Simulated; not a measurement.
C$_{2}$H$_{5}$AlClF. Total charge 0; spin multiplicity 1. The bonds changed during the relaxation, so this is another structure than the one it started from.

```csv
atom,x (Å),y (Å),z (Å)
C1,-1.1984,0.7605,-0.2074
C2,0.2534,0.4520,-0.1525
F3,0.9722,1.5490,-0.3914
Al4,1.1472,-1.3265,-0.0029
Cl5,0.6405,-0.0122,1.8510
H6,-1.7886,-0.0862,0.1392
H7,-1.4527,1.6582,0.3602
H8,-1.4363,0.9400,-1.2622
H9,0.1593,-2.5616,-0.0683
H10,2.7033,-1.3733,-0.2657
```

Question: List the harmonic frequencies (cm⁻¹, unscaled) at PBE0-D4/def2-TZVP. (Best estimate.)

Answer: the program gave: 106, 160, 247, 259, 291, 376, 393, 471, 491, 581, 616, 747, 957, 1005, 1179, 1234, 1394, 1454, 1465, 1933, 1954, 3044, 3119, 3170.

Question: Is this a minimum?

Answer: Yes, all 24 modes are real.

Question: Give the ideal-gas thermochemistry at 298.15 K and 1 bar (rigid rotor, harmonic oscillator; point group C1, symmetry number 1).

Answer: Zero-point energy 159.4 kJ/mol; H(298) − E = 180.9 kJ/mol; entropy 347.1 J/(mol·K), of which translation 167.5, rotation 113.7, vibration 65.9; G(298) − E = 77.4 kJ/mol.

Wall times of runs on this molecule (10 atoms): PBE0-D4/def2-TZVP relaxation, 44 s; PBE0-D4/def2-TZVP vibrational analysis, 2.4 min. They ran on 4 threads of Arm Neoverse V1. The hosts were shared with other jobs. The program was a development build.
